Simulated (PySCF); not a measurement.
## Frontier orbitals and the lowest excitations

Compound: C₃H₃F₂NSi.
SMILES with atom numbers: `[N:1]#[C:2]/[C:3]([F:4])=[C:5](/[F:6])[SiH3:7]` (hydrogens: H8, H9, H10 on Si7)

Structure used (GFN2-xTB), in Å, numbered top down from 1:
```
atom  x, y, z in Å
N1     1.3439    2.4621   -0.0522
C2     1.3493    1.3167   -0.0232
C3     1.3760   -0.0963    0.0177
F4     2.6056   -0.6491    0.0617
C5     0.2472   -0.8153    0.0179
F6     0.3382   -2.1543    0.0691
Si7   -1.5265   -0.1164   -0.0241
H8    -1.5063    1.0684   -0.8734
H9    -1.8893    0.1922    1.3578
H10   -2.3293   -1.2034   -0.5737
```

Theory: TDDFT wB97X-D/def2-SVPD, vertical, gas phase, core orbitals frozen in the response in PySCF 2.14.0, density-fitted response routines. GFN2-xTB frequencies show an imaginary mode (28i cm⁻¹), so this geometry is no minimum at that level.

Frontier orbitals with the atoms that hold most of them (Löwdin shares over 4%, at most four atoms; ? is withheld):

```
orbital  ε (eV)                             atoms
 LUMO+2    1.59  Si7 38%, H9 11%, H10 10%, H8 10%
 LUMO+1    0.69    N1 22%, C2 19%, C3 16%, C5 12%
   LUMO   -0.24                                 ?
   HOMO  -10.13    C3 25%, C5 24%, N1 14%, F6 11%
 HOMO-1  -12.38                                 ?
 HOMO-2  -12.54   C5 22%, Si7 21%, F6 16%, N1 10%
 HOMO-3  -12.76   Si7 35%, H9 24%, H10 12%, N1 8%
```

Problem. Which atoms hold the HOMO-1, and with what shares?

Solution. Si7 (bonded to C and 3 H) 21%; N1 (bonded to C) 19%; H8 (bonded to Si) 16%; C2 (bonded to C and N) 15%.

Problem. Which atoms hold the LUMO, and with what shares?

Solution. C5 (bonded to C, F and Si) 28%; C3 (bonded to 2 C and F) 20%; N1 (bonded to C) 15%; C2 (bonded to C and N) 12%. By element: carbon 60%, nitrogen 15%.

Problem. The HOMO–LUMO gap is 9.89 eV. Where does the response calculation put the lowest singlet, and from which orbitals?

Solution. S1 is at 5.66 eV (f = 0.0029), 4.24 eV below the gap, made of HOMO→LUMO+1 (94%). Its leading pair isn't HOMO and LUMO; the energies of that pair differ by 10.82 eV. 

Problem. Give energy, strength and leading configuration of S1, S2, S3 and S4, and follow the Löwdin shares of the leading atoms from the occupied to the empty orbital.

Solution. 
- S1 (5.66 eV, f 0.0029), HOMO→LUMO+1 (94%): C3 25% → 16%, C5 24% → 12%, N1 14% → 22%, C2 at most 12% → 19%
- S2 (6.04 eV, f 0.337), HOMO→LUMO (93%): C3 25% → 20%, C5 24% → 28%
- S3 (7.03 eV, f 0.0041), HOMO-1→LUMO (78%): Si7 21% → at most 13%, N1 19% → 15%, C5 at most 15% → 28%, C3 at most 15% → 20%
- S4 (7.17 eV, f 0.0044), HOMO-2→LUMO (73%): C5 22% → 28%, Si7 21% → at most 13%, C3 at most 10% → 20%

Löwdin shares depend on the basis, the more so with diffuse functions.

Timing: the TDDFT wB97X-D/def2-SVPD run behind this (10 atoms in its input) needed 30 s on one thread of Arm Neoverse V1, with a peak memory of 0.72 GiB. The host was shared with other jobs, which can slow a run.
